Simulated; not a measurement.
Kinetic energies: the exact non-interacting value of the Kohn-Sham orbitals and orbital-free approximations, in hartree. Species: Yb [Xe] 4f14 6s2; Sr [Kr] 5s2; Ar [Ar]. Calculated with a radial shooting solver on a logarithmic mesh with Libxc functionals: non-relativistic Kohn-Sham, r2SCAN, spin-polarised, spherical densities, point nucleus; meta-GGA in the generalised Kohn-Sham scheme. Every spin shell is full or empty, so the densities are truly spherical. Functionals are evaluated on that one density, not self-consistently.

functional           Yb       Sr       Ar
exact           13392.0  3131.71  526.921
Thomas-Fermi      12738   2951.7   489.92
von Weizsacker   4968.3   1426.4   308.11
TF + vW           17706   4378.1   798.03
TF + vW/9         13290   3110.2   524.16
TF + vW/5         13732   3237.0   551.54
LC94              13386   3134.0   527.93
revAPBEK          13410   3142.8   530.33
Perdew 92         13291   3110.5   524.22
Thakkar           13285   3117.1   526.58
Pearson           13267   3100.1   519.56
LKT               15630   3800.9   680.69
Ernzerhof         13320   3120.5   527.14

Timing: 3 timed runs behind this needed 0.17 to 0.37 s of wall time each, on one thread (processor not recorded).
